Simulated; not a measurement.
def2 core potentials replace the inner electrons of In. The geometry has C3v symmetry (within 0.05 Å) and had no frequency check at the DFT level, so a distortion to lower symmetry isn't ruled out.

Species: In22N22H42 nanodot (charge 0, multiplicity 1).

Computed with PBE-D3(BJ)/def2-SVP. No frequencies were computed at this level.

Input:
```yaml
crystal:
  periodic: [false, false, false]
  atoms:
    - { symbol: In, position_ang: [-0.598965, -0.600191, -0.61022] }
    - { symbol: N, position_ang: [0.658561, 0.620349, 0.612673] }
    - { symbol: N, position_ang: [-1.888159, -1.858658, 0.604755] }
    - { symbol: N, position_ang: [-1.880501, 0.603733, -1.850201] }
    - { symbol: In, position_ang: [-0.61409, 1.9038, 1.860486] }
    - { symbol: N, position_ang: [0.633988, -1.857262, -1.873542] }
    - { symbol: In, position_ang: [1.883326, -0.611352, 1.869283] }
    - { symbol: In, position_ang: [1.897947, 1.868272, -0.596842] }
    - { symbol: In, position_ang: [-3.113416, -0.582714, 1.853384] }
    - { symbol: In, position_ang: [-3.109196, 1.87698, -0.606518] }
    - { symbol: N, position_ang: [-1.878977, 0.61902, 3.13968] }
    - { symbol: N, position_ang: [-1.850036, 3.0836, 0.639963] }
    - { symbol: In, position_ang: [-0.612661, -3.107753, 1.888172] }
    - { symbol: In, position_ang: [-0.588428, 1.898518, -3.083324] }
    - { symbol: N, position_ang: [0.650807, -1.839782, 3.118015] }
    - { symbol: N, position_ang: [0.649276, 3.113249, -1.873795] }
    - { symbol: In, position_ang: [1.894652, -3.107369, -0.587172] }
    - { symbol: In, position_ang: [1.845416, -0.594082, -3.109822] }
    - { symbol: N, position_ang: [3.131526, -1.847774, 0.652578] }
    - { symbol: N, position_ang: [3.11924, 0.616487, -1.845758] }
    - { symbol: N, position_ang: [-4.33682, 0.651798, 0.644343] }
    - { symbol: In, position_ang: [-3.120806, -3.120523, -0.606003] }
    - { symbol: In, position_ang: [-3.073784, -0.603973, -3.096099] }
    - { symbol: In, position_ang: [-0.59634, -3.112564, -3.099662] }
    - { symbol: In, position_ang: [-0.606751, -0.568239, 4.378866] }
    - { symbol: In, position_ang: [-0.589122, 4.356479, -0.610106] }
    - { symbol: N, position_ang: [0.623322, -4.366707, 0.63254] }
    - { symbol: N, position_ang: [0.62947, 0.611683, -4.325844] }
    - { symbol: N, position_ang: [0.649563, 3.123805, 3.113932] }
    - { symbol: N, position_ang: [3.131287, 0.642203, 3.149553] }
    - { symbol: N, position_ang: [3.173856, 3.124847, 0.616101] }
    - { symbol: In, position_ang: [4.374279, -0.608782, -0.59877] }
    - { symbol: N, position_ang: [-4.330183, -1.849612, -1.867059] }
    - { symbol: N, position_ang: [-1.829599, -4.358666, -1.824345] }
    - { symbol: N, position_ang: [-1.892719, -1.860406, -4.333405] }
    - { symbol: In, position_ang: [1.867215, 1.872699, 4.350403] }
    - { symbol: In, position_ang: [1.872062, 4.330391, 1.924794] }
    - { symbol: In, position_ang: [4.353789, 1.87193, 1.855238] }
    - { symbol: In, position_ang: [-5.608354, -0.594359, -0.602372] }
    - { symbol: In, position_ang: [-0.604123, -5.574092, -0.613506] }
    - { symbol: In, position_ang: [-0.592692, -0.599872, -5.578106] }
    - { symbol: N, position_ang: [0.669949, 0.66004, 5.631696] }
    - { symbol: N, position_ang: [0.636041, 5.601123, 0.621478] }
    - { symbol: N, position_ang: [5.62206, 0.622895, 0.646627] }
    - { symbol: H, position_ang: [-4.126299, -1.616516, 2.888532] }
    - { symbol: H, position_ang: [-4.088125, 2.882342, -1.627599] }
    - { symbol: H, position_ang: [-2.438155, 1.294323, 3.745558] }
    - { symbol: H, position_ang: [-2.419619, 3.716125, 1.262389] }
    - { symbol: H, position_ang: [-1.638484, -4.110571, 2.891073] }
    - { symbol: H, position_ang: [-1.613068, 2.875998, -4.151507] }
    - { symbol: H, position_ang: [1.241982, -2.45608, 3.695451] }
    - { symbol: H, position_ang: [1.239326, 3.737948, -2.502809] }
    - { symbol: H, position_ang: [2.88999, -4.122068, -1.630721] }
    - { symbol: H, position_ang: [2.870143, -1.678017, -4.118046] }
    - { symbol: H, position_ang: [3.779331, -2.467322, 1.229058] }
    - { symbol: H, position_ang: [3.729649, 1.235984, -2.461552] }
    - { symbol: H, position_ang: [-4.923624, 1.265168, 1.272053] }
    - { symbol: H, position_ang: [-4.102397, -4.102701, 0.402753] }
    - { symbol: H, position_ang: [-4.13627, 0.387309, -4.117594] }
    - { symbol: H, position_ang: [0.386551, -4.129861, -4.138874] }
    - { symbol: H, position_ang: [-1.645267, -1.626954, 5.391757] }
    - { symbol: H, position_ang: [-1.614805, 5.355945, -1.66981] }
    - { symbol: H, position_ang: [1.270301, -4.956321, 1.238387] }
    - { symbol: H, position_ang: [1.236564, 1.22453, -4.958739] }
    - { symbol: H, position_ang: [0.017343, 3.735333, 3.719617] }
    - { symbol: H, position_ang: [3.716593, -0.012578, 3.802415] }
    - { symbol: H, position_ang: [3.759361, 3.754596, 0.019867] }
    - { symbol: H, position_ang: [5.370403, -1.599596, -1.62718] }
    - { symbol: H, position_ang: [-4.940266, -2.460723, -2.453915] }
    - { symbol: H, position_ang: [-2.45535, -4.935876, -2.448603] }
    - { symbol: H, position_ang: [-2.455982, -2.428898, -4.961293] }
    - { symbol: H, position_ang: [2.883541, 2.936646, 5.384522] }
    - { symbol: H, position_ang: [2.940072, 5.400734, 2.875662] }
    - { symbol: H, position_ang: [5.384707, 2.887999, 2.891993] }
    - { symbol: H, position_ang: [-6.616094, 0.447847, -1.662747] }
    - { symbol: H, position_ang: [-6.619201, -1.631846, 0.401546] }
    - { symbol: H, position_ang: [0.395596, -6.580111, -1.650519] }
    - { symbol: H, position_ang: [-1.636452, -6.611385, 0.431934] }
    - { symbol: H, position_ang: [0.404758, -1.652355, -6.61865] }
    - { symbol: H, position_ang: [-1.619109, 0.411473, -6.616646] }
    - { symbol: H, position_ang: [0.013222, 1.217014, 6.296481] }
    - { symbol: H, position_ang: [1.262321, 0.013296, 6.258372] }
    - { symbol: H, position_ang: [0.067654, 6.252765, 1.260932] }
    - { symbol: H, position_ang: [1.240496, 6.222169, 0.002316] }
    - { symbol: H, position_ang: [6.231978, 0.019675, 1.236107] }
    - { symbol: H, position_ang: [6.204039, 1.246528, 0.041717] }
basis:
  gaussian: { orbitals: def2-svp }
hamiltonian:
  xc: pbe
  dispersion: d3bj
relax:
  max_steps: 150
  f_tol: 0.02
scf:
  lower_state_search: "off"
```

Output:

```
[...]
these checks for a lower state are left out or cut short: stability, starts, cluster_reference, orbital_swaps, neighbouring_geometries, increment
13172 factors; their error is unknown
mean field evaluation 1: about -147048.6272 eV, gradient 3.0e2 eV
mean field evaluation 2: about -145152.0080 eV, gradient 7.7e2 eV
mean field evaluation 4: about -146767.6684 eV, gradient 3.4e2 eV
mean field evaluation 8: about -147239.7814 eV, gradient 7.9e-2 eV
mean field -147239.47683105 eV, -5410.9509710393 hartree, gradient 2.3e-6 eV, S^2 0.000000; 0 other end points of the search recorded, 0 dependent functions left out
reference -147239.47700869 eV, -5410.9509775673 hartree; 329, 329 occupied and 761, 761 virtual orbitals, 13172 factors
relax step   1: F+E_penalty+E_count = -147245.95177509 eV  Δ(F+E_penalty+E_count) = +0.000e0 eV  max|allowed force component| = 2.811e0 eV/Å  Δτ_max = 0.0000 Å  (39 SCF iters, accepted)
these checks for a lower state are left out or cut short: stability, starts, cluster_reference, orbital_swaps, neighbouring_geometries, increment
13172 factors; their error is unknown
mean field evaluation 16: about -147244.3908 eV, gradient 8.5e-2 eV
mean field -147244.07204261 eV, -5411.1198419491 hartree, gradient 2.4e-6 eV, S^2 0.000000; 0 other end points of the search recorded, 0 dependent functions left out
reference -147244.07222101 eV, -5411.1198485052 hartree; 329, 329 occupied and 761, 761 virtual orbitals, 13172 factors
relax step   2: F+E_penalty+E_count = -147250.39076280 eV  Δ(F+E_penalty+E_count) = -4.439e0 eV  max|allowed force component| = 7.530e-1 eV/Å  Δτ_max = 0.1955 Å  (28 SCF iters, accepted)
these checks for a lower state are left out or cut short: stability, starts, cluster_reference, orbital_swaps, neighbouring_geometries, increment
13172 factors; their error is unknown
mean field -147244.95779304 eV, -5411.1523926771 hartree, gradient 8.0e-7 eV, S^2 0.000000; 0 other end points of the search recorded, 0 dependent functions left out
reference -147244.95797239 eV, -5411.1523992682 hartree; 329, 329 occupied and 761, 761 virtual orbitals, 13172 factors
relax step   3: F+E_penalty+E_count = -147251.20528063 eV  Δ(F+E_penalty+E_count) = -8.145e-1 eV  max|allowed force component| = 2.194e-1 eV/Å  Δτ_max = 0.1868 Å  (27 SCF iters, accepted)
these checks for a lower state are left out or cut short: stability, starts, cluster_reference, orbital_swaps, neighbouring_geometries, increment
13172 factors; their error is unknown
mean field evaluation 32: about -147245.3632 eV, gradient 8.2e-2 eV
mean field -147245.05064727 eV, -5411.1558050070 hartree, gradient 2.9e-6 eV, S^2 0.000000; 0 other end points of the search recorded, 0 dependent functions left out
reference -147245.05082796 eV, -5411.1558116474 hartree; 329, 329 occupied and 761, 761 virtual orbitals, 13172 factors
relax step   4: F+E_penalty+E_count = -147251.27574006 eV  Δ(F+E_penalty+E_count) = -7.046e-2 eV  max|allowed force component| = 1.448e-1 eV/Å  Δτ_max = 0.1170 Å  (22 SCF iters, accepted)
these checks for a lower state are left out or cut short: stability, starts, cluster_reference, orbital_swaps, neighbouring_geometries, increment
13172 factors; their error is unknown
mean field -147245.06186461 eV, -5411.1562172370 hartree, gradient 1.8e-6 eV, S^2 0.000000; 0 other end points of the search recorded, 0 dependent functions left out
reference -147245.06204536 eV, -5411.1562238792 hartree; 329, 329 occupied and 761, 761 virtual orbitals, 13172 factors
relax step   5: F+E_penalty+E_count = -147251.28841724 eV  Δ(F+E_penalty+E_count) = -1.268e-2 eV  max|allowed force component| = 5.590e-2 eV/Å  Δτ_max = 0.0303 Å  (23 SCF iters, accepted)
these checks for a lower state are left out or cut short: stability, starts, cluster_reference, orbital_swaps, neighbouring_geometries, increment
13172 factors; their error is unknown
mean field -147245.06258339 eV, -5411.1562436514 hartree, gradient 2.4e-6 eV, S^2 0.000000; 0 other end points of the search recorded, 0 dependent functions left out
reference -147245.06276410 eV, -5411.1562502924 hartree; 329, 329 occupied and 761, 761 virtual orbitals, 13172 factors
relax step   6: F+E_penalty+E_count = -147251.29049903 eV  Δ(F+E_penalty+E_count) = -2.082e-3 eV  max|allowed force component| = 8.377e-3 eV/Å  Δτ_max = 0.0189 Å  (23 SCF iters, accepted)
Total energy: -147251.29067974 eV, -5411.3851219709 hartree
Atom 0 at    -0.692494    -0.694262    -0.694015 Å, force    -0.000284     0.000094     0.000593 eV/Å
Atom 1 at     0.612504     0.608361     0.608069 Å, force     0.001388     0.001829     0.002142 eV/Å
Atom 2 at    -1.894058    -1.891066     0.655100 Å, force     0.002381     0.002767     0.004711 eV/Å
Atom 3 at    -1.890822     0.654238    -1.894919 Å, force     0.003513     0.005738     0.001546 eV/Å
Atom 4 at    -0.625646     1.847690     1.842993 Å, force    -0.006882     0.004788     0.005088 eV/Å
Atom 5 at     0.654850    -1.896710    -1.892056 Å, force     0.004908     0.000034     0.001945 eV/Å
Atom 6 at     1.847150    -0.631462     1.845982 Å, force     0.003183    -0.008377     0.002999 eV/Å
Atom 7 at     1.850872     1.840718    -0.633422 Å, force     0.003131     0.005786    -0.005272 eV/Å
Atom 8 at    -3.239927    -0.746196     1.917166 Å, force    -0.002036    -0.001965    -0.005116 eV/Å
Atom 9 at    -3.236611     1.920291    -0.754268 Å, force    -0.002293    -0.005413    -0.002845 eV/Å
Atom 10 at    -1.811941     0.578397     3.121786 Å, force     0.003202     0.000688     0.003766 eV/Å
Atom 11 at    -1.808757     3.125148     0.569562 Å, force     0.002980     0.004233     0.001164 eV/Å
Atom 12 at    -0.753854    -3.239303     1.918726 Å, force    -0.002622    -0.003872    -0.003905 eV/Å
Atom 13 at    -0.747182     1.913817    -3.244300 Å, force    -0.002255    -0.007568    -0.005675 eV/Å
Atom 14 at     0.573573    -1.814423     3.123401 Å, force     0.001424     0.003548     0.005762 eV/Å
Atom 15 at     0.580809     3.118231    -1.820101 Å, force     0.000704     0.004283     0.005006 eV/Å
Atom 16 at     1.915384    -3.245816    -0.749204 Å, force    -0.005322    -0.003050    -0.000396 eV/Å
Atom 17 at     1.918891    -0.758228    -3.241383 Å, force    -0.003317    -0.001145    -0.003551 eV/Å
Atom 18 at     3.122313    -1.820454     0.575552 Å, force     0.006335     0.003316     0.000770 eV/Å
Atom 19 at     3.127242     0.565992    -1.815937 Å, force     0.005031     0.000971    -0.000980 eV/Å
Atom 20 at    -4.304231     0.595527     0.588580 Å, force    -0.000735    -0.001100    -0.001098 eV/Å
Atom 21 at    -3.223600    -3.217891    -0.544296 Å, force    -0.001628    -0.001734    -0.004167 eV/Å
Atom 22 at    -3.219431    -0.546157    -3.221628 Å, force    -0.003672    -0.004963    -0.001598 eV/Å
Atom 23 at    -0.547661    -3.224286    -3.217729 Å, force    -0.006009    -0.005193    -0.003003 eV/Å
Atom 24 at    -0.760116    -0.757643     4.471963 Å, force    -0.003048    -0.002996    -0.003431 eV/Å
Atom 25 at    -0.752596     4.470423    -0.767763 Å, force    -0.003383    -0.002749    -0.004373 eV/Å
Atom 26 at     0.586116    -4.308912     0.592671 Å, force    -0.002315    -0.001121    -0.000099 eV/Å
Atom 27 at     0.592221     0.582832    -4.308764 Å, force    -0.002261    -0.002169    -0.002091 eV/Å
Atom 28 at     0.720100     3.104978     3.098470 Å, force     0.005606     0.002194     0.003584 eV/Å
Atom 29 at     3.105779     0.712218     3.102239 Å, force     0.002932     0.005122     0.002037 eV/Å
Atom 30 at     3.109451     3.098206     0.709143 Å, force     0.004637     0.003320     0.005725 eV/Å
Atom 31 at     4.473911    -0.770701    -0.760582 Å, force    -0.004398    -0.000763    -0.001084 eV/Å
Atom 32 at    -4.322842    -1.802320    -1.805187 Å, force     0.001114    -0.002116    -0.001587 eV/Å
Atom 33 at    -1.809286    -4.322538    -1.801832 Å, force    -0.002899     0.001562    -0.002800 eV/Å
Atom 34 at    -1.805913    -1.809436    -4.320553 Å, force    -0.002781    -0.002113     0.000123 eV/Å
Atom 35 at     2.004226     2.001746     4.491953 Å, force    -0.003036    -0.002781     0.002185 eV/Å
Atom 36 at     2.009050     4.493169     1.993897 Å, force    -0.004986     0.000406    -0.002742 eV/Å
Atom 37 at     4.499132     1.995686     1.998032 Å, force    -0.001066    -0.003385    -0.003073 eV/Å
Atom 38 at    -5.805142    -0.615312    -0.625654 Å, force     0.000827     0.000033    -0.000178 eV/Å
Atom 39 at    -0.629366    -5.808098    -0.619467 Å, force     0.001080     0.002968     0.003290 eV/Å
Atom 40 at    -0.623065    -0.631554    -5.807057 Å, force     0.004264     0.005028     0.003836 eV/Å
Atom 41 at     0.642851     0.639209     5.590480 Å, force     0.002324     0.001174    -0.003216 eV/Å
Atom 42 at     0.646611     5.590261     0.631208 Å, force     0.003388    -0.001043     0.003757 eV/Å
Atom 43 at     5.594264     0.627448     0.640105 Å, force    -0.001094     0.000848     0.000435 eV/Å
Atom 44 at    -4.161075    -1.567618     3.149364 Å, force    -0.000276     0.002726     0.000224 eV/Å
Atom 45 at    -4.155403     3.151795    -1.579329 Å, force     0.000267     0.000442     0.002665 eV/Å
Atom 46 at    -2.441814     1.165700     3.695100 Å, force    -0.002798     0.000902    -0.000395 eV/Å
Atom 47 at    -2.438464     3.700983     1.154575 Å, force    -0.002775    -0.001083     0.001309 eV/Å
Atom 48 at    -1.577945    -4.157984     3.151076 Å, force     0.002186     0.000563     0.000181 eV/Å
Atom 49 at    -1.567476     3.144427    -4.168698 Å, force     0.002358     0.000310     0.002445 eV/Å
Atom 50 at     1.158810    -2.445770     3.697237 Å, force    -0.000045    -0.002148     0.000031 eV/Å
Atom 51 at     1.167497     3.690201    -2.451686 Å, force     0.001848     0.001067    -0.003683 eV/Å
Atom 52 at     3.144786    -4.170390    -1.571141 Å, force     0.000419     0.002255     0.002294 eV/Å
Atom 53 at     3.148302    -1.583008    -4.163225 Å, force     0.001036     0.001560     0.001431 eV/Å
Atom 54 at     3.694535    -2.451217     1.162960 Å, force     0.000271    -0.003924    -0.000156 eV/Å
Atom 55 at     3.702024     1.150864    -2.446813 Å, force    -0.001263    -0.001152    -0.002474 eV/Å
Atom 56 at    -4.912958     1.188179     1.179402 Å, force    -0.001614     0.002360     0.002477 eV/Å
Atom 57 at    -4.237179    -4.226595     0.458197 Å, force    -0.000619    -0.000843    -0.001213 eV/Å
Atom 58 at    -4.229671     0.454812    -4.235139 Å, force    -0.000076    -0.000858    -0.000758 eV/Å
Atom 59 at     0.451156    -4.239995    -4.228070 Å, force    -0.000831     0.000814    -0.000238 eV/Å
Atom 60 at    -1.623749    -1.617453     5.706526 Å, force     0.000258     0.000642    -0.000820 eV/Å
Atom 61 at    -1.613743     5.702361    -1.633465 Å, force    -0.000006     0.001822     0.000320 eV/Å
Atom 62 at     1.176386    -4.918111     1.185421 Å, force     0.002452    -0.002067     0.000683 eV/Å
Atom 63 at     1.183828     1.173093    -4.919064 Å, force     0.002978     0.001702    -0.002151 eV/Å
Atom 64 at     0.108896     3.697215     3.688130 Å, force     0.000685    -0.000850    -0.000927 eV/Å
Atom 65 at     3.695589     0.099990     3.693264 Å, force    -0.001555     0.001102    -0.000242 eV/Å
Atom 66 at     3.700875     3.686853     0.096177 Å, force    -0.000748    -0.000703     0.000995 eV/Å
Atom 67 at     5.706094    -1.635574    -1.622531 Å, force    -0.000343     0.001218     0.001436 eV/Å
Atom 68 at    -4.924390    -2.399275    -2.401602 Å, force     0.001088     0.000096    -0.000164 eV/Å
Atom 69 at    -2.407234    -4.922353    -2.399003 Å, force     0.000079     0.000875    -0.000408 eV/Å
Atom 70 at    -2.404057    -2.407282    -4.919463 Å, force    -0.000512    -0.000104     0.000016 eV/Å
Atom 71 at     2.955831     2.954762     5.599573 Å, force     0.000859     0.000239    -0.002485 eV/Å
Atom 72 at     2.962918     5.601465     2.943907 Å, force    -0.000051    -0.002895     0.000119 eV/Å
Atom 73 at     5.607026     2.947761     2.950298 Å, force    -0.001916     0.000291    -0.001022 eV/Å
Atom 74 at    -6.567523     0.539510    -1.695022 Å, force    -0.000225     0.000887     0.000558 eV/Å
Atom 75 at    -6.577282    -1.679192     0.527283 Å, force    -0.001369    -0.001148     0.002709 eV/Å
Atom 76 at     0.523017    -6.577392    -1.686257 Å, force     0.001025    -0.000929    -0.000187 eV/Å
Atom 77 at    -1.697233    -6.572842     0.535024 Å, force     0.000074    -0.001009     0.000945 eV/Å
Atom 78 at     0.528290    -1.701627    -6.573293 Å, force     0.001659    -0.000133    -0.000548 eV/Å
Atom 79 at    -1.687594     0.523589    -6.575328 Å, force    -0.000969     0.000806    -0.001045 eV/Å
Atom 80 at     0.066235     1.206072     6.232290 Å, force    -0.000356     0.001936    -0.000287 eV/Å
Atom 81 at     1.212821     0.057838     6.225251 Å, force     0.000972     0.000053     0.000404 eV/Å
Atom 82 at     0.067011     6.227486     1.200242 Å, force    -0.000494     0.000736     0.000001 eV/Å
Atom 83 at     1.214436     6.229552     0.052679 Å, force     0.000116    -0.000509     0.000050 eV/Å
Atom 84 at     6.227919     0.046480     1.211719 Å, force     0.001481    -0.000505    -0.000350 eV/Å
Atom 85 at     6.237017     1.192006     0.062242 Å, force     0.000700     0.000340     0.000075 eV/Å
Dipole moment:     2.570369     2.564660     2.564166 e Å
Checks for a lower state left out: stability, starts, cluster_reference, orbital_swaps, neighbouring_geometries, increment
```

Cost: around 30 core-minutes (rough).
